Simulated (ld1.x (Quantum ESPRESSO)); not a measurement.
## Building the TM potential for astatine (At) (LDA (PZ), scalar-relativistic).

```
Element                 : astatine
Generator               : ld1.x (Quantum ESPRESSO) 7.5
Type                    : norm-conserving Troullier–Martins (Kleinman–Bylander form)
Functional              : LDA (PZ)
Relativity              : scalar-relativistic
Frozen core             : [Xe] 4f14
Valence charge          : 17
Reference configuration : 5d10 6s2 6p4.5 (charge +0.5)
Partial waves           : 6p (bound): rc 2.25 bohr; 5d (bound): rc 1.50 bohr; 6s (bound): rc 1.60 bohr
Local potential         : the s channel
Core correction         : a·sin(br)/r model core, default radius (core density twice the valence density)
```

All-electron outer shells of the reference configuration (LDA (PZ), scalar-relativistic, ld1.x):

| shell | level (eV) | outermost node (bohr) | outermost maximum (bohr) |
| --- | --- | --- | --- |
| 5s | -191.08 | 0.43 | 0.74 |
| 5p | -121.25 | 0.46 | 0.81 |
| 5d | -44.07 | 0.49 | 0.97 |
| 6s | -23.79 | 0.93 | 1.70 |
| 6p | -10.66 | 1.07 | 2.13 |

(1) Estimate the cutoffs (Ry, on a coarse ladder) from which the occupation-weighted sum of valence levels, in a spherical-Bessel basis at the reference potential, stays within 10 and 1 mRy of its value at 400 Ry.

(2) What does a ghost test show?

(3) Tests: 5d10 6s2 6p5; 5d10 6s2 6p4; 5d10 6s2 6p3; 5d10 6s2 6p1; 5d9 6s2 6p6; 5d10 6s2 6p5.3; 5d9 6s2 6p5. Which has the largest error in its energy relative to the reference configuration, and how large is it?

Results:

(1) 70 Ry and 110 Ry.

(2) No extra level below or beside the all-electron valence levels (p, d, s, f tested).

(3) 5d9 6s2 6p6, with -314 meV (all-electron minus pseudo) on +30.33 eV.

Cost: the calculation behind this took 1.7 s (wall time) on one thread (processor not recorded).
